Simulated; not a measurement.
Results at the PBE0-D4/def2-TZVP geometry: size of the dipole moment (PBE/def2-TZVPP) 1.66 D; HOMO–LUMO gap (ωB97M-V/def2-TZVPP) 10.96 eV; HOMO–LUMO gap (B3LYP/def2-TZVPP) 6.25 eV.

(1) Which molecule gave them?
A. `[SiH3][SiH]1N=CCO1`
B. `OC1=N[SiH2]C[SiH2]1`
C. `BBC=N`
D. `C=C1C=C([SiH3])O1`

Results:

(1) A. The others give `OC1=N[SiH2]C[SiH2]1`: 0.90, 11.35, 6.46; `BBC=N`: 1.65, 9.57, 4.85; `C=C1C=C([SiH3])O1`: 1.14, 9.78, 5.15.

B3LYP here is the variant with VWN-RPA as its local correlation; programs differ in this.

Wall time of a run on species here: PBE0-D4/def2-TZVP vibrational analysis, 2.7 min. It ran on 2 threads of Arm Neoverse N1. Shared host; development build.
